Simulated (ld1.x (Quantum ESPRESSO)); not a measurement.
**Transferability test, ultrasoft potential for Cm**

Cm (Z = 96), ultrasoft, made with ld1.x (Quantum ESPRESSO) 7.5 (PBE, scalar-relativistic). Core [Xe] 4f14 5d10, reference 5f7 6s2 6p6 6d1 7s1.5 7p0.5. Waves: 6s (bound): rcut 1.70, rcutus 1.90 bohr; 7s (bound): rcut 1.70, rcutus 1.90 bohr; 6p (bound): rcut 2.20, rcutus 2.35 bohr; 7p (bound): rcut 2.20, rcutus 2.35 bohr; 6d (bound): rcut 3.00, rcutus 3.80 bohr; 6d channel at 0.3 Ry: rcut 3.00, rcutus 3.80 bohr; 5f (bound): rcut 1.00, rcutus 1.30 bohr; 5f channel at -0.1 Ry: rcut 1.00, rcutus 1.30 bohr. Local part: all-electron potential smoothed inside 3.10 bohr (lloc = -1). Core correction: none. Augmentation charge: PSQ, radius 1.00 bohr.

Energies are relative to the spin-unpolarised reference configuration 5f7 6s2 6p6 6d1 7s1.5 7p0.5; without spin polarisation the order of configurations can differ from experiment. The frozen-core shift is the all-electron ΔE with the core orbitals held at their reference shape minus the fully relaxed ΔE.

| valence configuration | charge | ΔE all-electron (eV) | error AE − PS (meV) | frozen-core shift (meV) |
| --- | --- | --- | --- | --- |
| 5f7 6s2 6p6 6d1 7s2 7p0 | 0 | -1.739 | +1.9 | -1.1 |
| 5f7 6s2 6p6 6d1 7s1 7p0 | +1 | 5.402 | -2.4 | +3.1 |
| 5f7 6s2 6p6 6d1 7s0 7p0 | +2 | 18.234 | -8.1 | +10 |
| 5f6 6s2 6p6 6d0 7s0 7p0 | +4 | 75.320 | +214 | +8.9 |
| 5f7 6s2 6p6 6d1.5 7s1.5 7p0 | 0 | -0.465 | -0.6 | +0.6 |
| 5f7 6s2 6p6 6d1 7s0 7p2 | 0 | 5.600 | +0.2 | +3.2 |
| 5f7 6s2 6p6 6d0 7s0 7p0 | +3 | 36.971 | -7.0 | +18 |

ld1.x printed “convergence not achieved” for 1 of the counted tests; its residual had stalled under 1e-8, short of the target of 1e-14. A variational frozen-core shift is positive and of second order in the change. This column holds negative values, so the frozen-core run of ld1.x carries numerical noise or an error of first order here, and the column gives no more than the rough size of the effect.

The calculation behind this took 6.4 s of wall time on one thread (processor not recorded).
